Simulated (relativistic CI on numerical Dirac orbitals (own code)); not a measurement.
Radial parameters of Lr¹²⁺

Method of calculation: Dirac-Coulomb-Breit CI, separate exchange-only KLI orbitals for each configuration, QED by a radiative potential, unscaled Slater integrals (own radial code, finite nucleus).

Slater integrals F^k, G^k are unscaled and averaged over j, outside the closed core [Xe] 4f14 5d10 6p6; ζ comes from projecting the Hamiltonian with its Breit term on Σ l·s of the shell.

- 5f5 6s2: F^2(5f,5f) = 126310, F^4(5f,5f) = 84866, F^6(5f,5f) = 63310, ζ(5f) = 8208.7 cm⁻¹; <r>(5f) = 0.8085, <r^2>(5f) = 0.75 (bohr units).
- 5f7: F^2(5f,5f) = 124760, F^4(5f,5f) = 83730, F^6(5f,5f) = 62414, ζ(5f) = 7947.4 cm⁻¹; <r>(5f) = 0.8182, <r^2>(5f) = 0.7689 (bohr units).
- 5f6 6s: F^2(5f,5f) = 125540, F^4(5f,5f) = 84300, F^6(5f,5f) = 62863, ζ(5f) = 8077, G^3(5f,6s) = 54305 cm⁻¹; <r>(5f) = 0.8133, <r^2>(5f) = 0.7594, <r>(6s) = 1.051, <r^2>(6s) = 1.225 (bohr units).

Averages of the first 8 configurations, taken without configuration mixing, which lowers the lowest level and can move excited configurations by several eV; other configurations of the list can lie among them:

```
Configuration  Parity  States  Average energy above the lowest level (eV)
      5f5 6s2     odd    2002                                        14.5
          5f7     odd    3432                                       112.2
       5f6 6s    even    6006                                        62.4
   5f4 6s2 7s    even    2002                                       110.9
   5f4 6s2 7p     odd    6006                                       131.9
       5f6 7s    even    6006                                       204.4
  5f3 6s2 7s2     odd     364                                       215.4
      5f5 7s2     odd    2002                                       304.5
```

Timing: the calculation behind this took 1.4 s of wall time on one thread (processor not recorded).
